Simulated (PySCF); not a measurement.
PySCF 2.14 output of an unrestricted LDA calculation on a single atom or ion in ANO-RCC-VTZP, with scalar relativity by spin-free X2C-1e:

```
SCF conv_tol = 1e-09
number electrons alpha = 44  beta = 43
    P. A. M. Dirac.,  Math. Proc. Cambridge Philos. Soc. 26, 376 (1930)
    F. Bloch.,  Z. Phys. 57, 545 (1929)
    S. H. Vosko, L. Wilk, and M. Nusair.,  Can. J. Phys. 58, 1200 (1980)
cycle= 1 E= -24965.7363882238  delta_E= -0.00971  |g|= 0.0385  |ddm|= 0.113
cycle= 2 E= -24965.7366789758  delta_E= -0.000291  |g|= 0.032  |ddm|= 0.0486
cycle= 3 E= -24965.7370277876  delta_E= -0.000349  |g|= 0.00106  |ddm|= 0.0191
cycle= 4 E= -24965.7370284298  delta_E= -6.42e-07  |g|= 0.000103  |ddm|= 0.00108
cycle= 5 E= -24965.7370284357  delta_E= -5.92e-09  |g|= 1.33e-05  |ddm|= 9.95e-05
cycle= 6 E= -24965.7370284358  delta_E= -6.91e-11  |g|= 1.07e-06  |ddm|= 1.45e-05
converged SCF energy = -24965.7370284358  <S^2> = 0.7503465  2S+1 = 2.0003465
```

The run itself started from symmetry-adapted Hartree-Fock orbitals and held the occupation by maximum overlap, on a logarithmic radial grid, so the iterations belong to that start.

Question: Which element, charge and spin multiplicity is this?

Answer: Ra⁺ (radium, charge +1), multiplicity 2; the state was [Rn] 6d1, 2D determinant (an excited configuration).

Spin-orbit coupling, absent here, splits the open shell strongly.
